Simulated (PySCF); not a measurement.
A species of formula C4H7NO2 has this rotational fingerprint, computed with wB97X-D/def2-SVPD in PySCF (dipole) on a GFN2-xTB geometry, gas phase:

- Rotational constants: A = 5320, B = 1688, C = 1566 MHz
- Dipole components: |μa| = 0.26 D, |μb| = 0.89 D, |μc| = 1.58 D
- Inertial defect: -71.50 u·Å²
- κ: -0.93

Task: Which structure is it? (One computed conformer of each.)
A. `[CH3:1]/[CH:2]=[N:3]\[CH2:4][O:5][CH:6]=[O:7]` with C2–N3–C4–O5 4°, N3–C4–O5–C6 116°, C4–O5–C6–O7 1°
B. `[H]/[N:1]=[CH:2]\[CH2:3][CH2:4][O:5][CH:6]=[O:7]` with N1–C2–C3–C4 -7°, C2–C3–C4–O5 61°, C3–C4–O5–C6 78°, C4–O5–C6–O7 1°
C. `[N:1]#[C:2][CH2:3][O:4][CH2:5][CH2:6][OH:7]` with C2–C3–O4–C5 -67°, C3–O4–C5–C6 180°, O4–C5–C6–O7 65°, C5–C6–O7–H -56°

Result: B. It is [H]/N=C\CCOC=O, a near-prolate asymmetric top, point group C1. The candidates at the same level (rigid rotor, commonest isotopes):

| SMILES | A (MHz) | B (MHz) | C (MHz) | μa (D) | μb (D) | μc (D) | Δ (u·Å²) | point group | rotor |
| --- | --- | --- | --- | --- | --- | --- | --- | --- | --- |
| N#CCOCCO | 8187 | 1203 | 1099 | 0.56 | 1.88 | 0.82 | -21.85 | C1 | near-prolate asymmetric top |
| [H]/N=C\CCOC=O | 5320 | 1688 | 1566 | 0.26 | 0.89 | 1.58 | -71.50 | C1 | near-prolate asymmetric top |
| C/C=N\COC=O | 5129 | 1688 | 1460 | 1.87 | 1.77 | 1.46 | -51.91 | C1 | asymmetric top |

`N#CCOCCO` has A 54 % too high; `C/C=N\COC=O` has C 7 % too low. No structure here is proved a minimum.

Time and hardware: 3 timed runs behind this (TDDFT wB97X-D/def2-SVPD; inputs of 14 atoms) needed 62 to 64 s of wall time each, on one thread of Arm Neoverse N1. The hosts were shared with other jobs.
